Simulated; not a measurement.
Reactions of C3H10OSi, SMILES `OCCC[SiH3]`.

Gas-phase electronic energies from the program, PBE0-D4/def2-TZVP geometries. CBS: MP2 limit from def2 TZ/QZ plus the TZ coupled-cluster correction, frozen cores. This one scheme is used for every species. Functionals use def2-TZVPP. B3LYP here is the variant with VWN-RPA as its local correlation; programs differ in this. Elements past krypton have def2 core potentials. For Ge, Sn outer-core shells are correlated without core-valence functions, which leaves a few kJ/mol of doubt a bond. Scalar relativity is left out up to krypton. One conformer a species, not always the lowest.

```csv
reaction,B3LYP-D4 (kJ/mol),CCSD/CBS(def2) (kJ/mol),B2PLYP (kJ/mol)
`OCCC[SiH3]` + H–F → `OCCCF` + SiH₄,58,70,57
`OCCC[SiH3]` + `C[NH][SnH2][OH]` → `C[NH][SnH2][SiH3]` + `OCCCO`,75,82,80
`OCCC[SiH3]` + `OC1[SiH2]S1` → `OC1([SiH3])[SiH2]S1` + `CCCO`,-10,-7,-9
`OCCC[SiH3]` + `CC#[C][GeH2][OH]` → `[OH][GeH2][C]#C[SiH3]` + `CCCCO`,-15,-21,-21
`OCCC[SiH3]` + `OC(O)=S` → `OC(=S)OC[SiH3]` + `CCO`,47,55,47
`OCCC[SiH3]` + `O[SiH2]F` → `OCO[SiH2]F` + `CC[SiH3]`,13,22,14
`OCCC[SiH3]` + `[AlH2][SiH3]` → `[SiH3][CH2][AlH][SiH3]` + `CCO`,-62,-62,-65
`OCCC[SiH3]` + H₂S → `OCCCS` + SiH₄,40,41,37
```

Q: Give the CCSD(T)/CBS values in the same order. (An estimate is asked.)

A: the program gave: 73, 83, -10, -21, 55, 23, -62, 41 kJ/mol.

Largest T1 diagnostic: 0.016, for `OC(O)=S`.

Wall times of runs on species here: CCSD(T)/def2-TZVPP single point (23 runs), 0.25 s to 16 min each. They ran on 2 to 4 threads of various AMD EPYC, Arm Neoverse and Intel Xeon processors (where recorded), plus one NVIDIA H100 GPU for one of the runs. Some shared hosts and GPUs; development build.
